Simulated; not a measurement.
All-electron atom: Ra III in [Rn].

All-electron calculation, Dirac Kohn-Sham, PBE, spin-unpolarised, spherical densities, point nucleus; speed of light set to 685.18 atomic units (5 times the physical value, a model run). Program: a radial shooting solver on a logarithmic mesh with Libxc functionals.

Energy parts (eV):
| part | energy |
|---|---|
| total | -630222.50 |
| kinetic | 633522.23 |
| electron-nucleus | -1498226.73 |
| Hartree | 245531.93 |
| exchange-correlation | -11049.92 |

Orbitals (lengths in bohr, moments of r in powers of bohr; r(max) is where P^2 peaks):
| orbital | occ. | eigenvalue (eV) | <r^4> | r(max) | small-component weight |
|---|---|---|---|---|---|
| 1s1/2 | 2 | -91966.04 | 3.863e-07 | 0.01132 | 4.09e-03 |
| 2s1/2 | 2 | -15826.83 | 0.00006067 | 0.06147 | 9.17e-04 |
| 2p1/2 | 2 | -15284.61 | 0.00003763 | 0.04750 | 9.21e-04 |
| 2p3/2 | 4 | -15192.08 | 0.00003833 | 0.04780 | 9.17e-04 |
| 3s1/2 | 2 | -3920.807 | 0.001989 | 0.1669 | 3.15e-04 |
| 3p1/2 | 2 | -3659.020 | 0.001734 | 0.1564 | 3.14e-04 |
| 3p3/2 | 4 | -3638.337 | 0.001757 | 0.1570 | 3.12e-04 |
| 3d3/2 | 4 | -3151.747 | 0.001134 | 0.1226 | 3.09e-04 |
| 3d5/2 | 6 | -3146.097 | 0.001140 | 0.1228 | 3.09e-04 |
| 4s1/2 | 2 | -959.0479 | 0.04015 | 0.3666 | 1.10e-04 |
| 4p1/2 | 2 | -840.5781 | 0.04184 | 0.3638 | 1.07e-04 |
| 4p3/2 | 4 | -835.3892 | 0.04236 | 0.3649 | 1.06e-04 |
| 4d3/2 | 4 | -616.3202 | 0.04566 | 0.3535 | 9.84e-05 |
| 4d5/2 | 6 | -615.0422 | 0.04585 | 0.3539 | 9.82e-05 |
| 4f5/2 | 6 | -314.4223 | 0.05250 | 0.3044 | 8.51e-05 |
| 4f7/2 | 8 | -314.0724 | 0.05261 | 0.3046 | 8.50e-05 |
| 5s1/2 | 2 | -207.3245 | 0.7826 | 0.7695 | 3.29e-05 |
| 5p1/2 | 2 | -163.5932 | 0.9834 | 0.7982 | 2.98e-05 |
| 5p3/2 | 4 | -162.4519 | 0.9963 | 0.8007 | 2.96e-05 |
| 5d3/2 | 4 | -87.9787 | 1.855 | 0.8776 | 2.27e-05 |
| 5d5/2 | 6 | -87.7568 | 1.863 | 0.8785 | 2.27e-05 |
| 6s1/2 | 2 | -39.9097 | 21.56 | 1.700 | 7.13e-06 |
| 6p1/2 | 2 | -28.4320 | 36.59 | 1.884 | 5.52e-06 |
| 6p3/2 | 4 | -28.2605 | 37.13 | 1.890 | 5.48e-06 |

The highest occupied level is 6p3/2 at -28.260 eV. The density falls to 0.001 e/bohr^3 at r = 3.99 bohr.

Run on one thread of a shared host, so times are rough (Arm Neoverse N1): 0.25 s of CPU time, 0.25 s wall, 14 iterations on 2587 mesh points.
